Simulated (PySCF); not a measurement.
**Effect of structural changes**

Computed with PySCF 2.14.0, quadratic response CAM-B3LYP/aug-cc-pVDZ first hyperpolarisability, Taylor convention, gas phase. Geometry: PBE0-D3(BJ)/def2-SVP.

Each molecule in one low-energy conformer.

Problem. How does the norm of the vector part βᵢ = ⅓ Σⱼ (βᵢⱼⱼ + βⱼᵢⱼ + βⱼⱼᵢ) of the static first hyperpolarisability change along this series?
- OB(O)c1ccc(F)cc1 (H on C replaced by F)
- O=Cc1ccc(B(O)O)cc1 (H on C replaced by CHO)
- Cc1ccc(B(O)O)cc1 (H on C replaced by CH3)

Solution. 
| molecule | static β vector norm (au) | static β HRS (au) | S1 (eV) |
| --- | --- | --- | --- |
| OB(O)c1ccc(F)cc1 | 379 | 172 | 5.26 |
| O=Cc1ccc(B(O)O)cc1 | 171 | 68 | 3.80 |
| Cc1ccc(B(O)O)cc1 | 183 | 102 | 5.19 |

The norm of the vector part βᵢ = ⅓ Σⱼ (βᵢⱼⱼ + βⱼᵢⱼ + βⱼⱼᵢ) of the static first hyperpolarisability is lowest for O=Cc1ccc(B(O)O)cc1 and highest for OB(O)c1ccc(F)cc1.

Timing: 3 timed runs behind this (inputs of 16 to 19 atoms) needed 45 s to 2.3 min of wall time each, on one thread of AMD EPYC 9R45 or Arm Neoverse V2. The hosts were shared with other jobs.
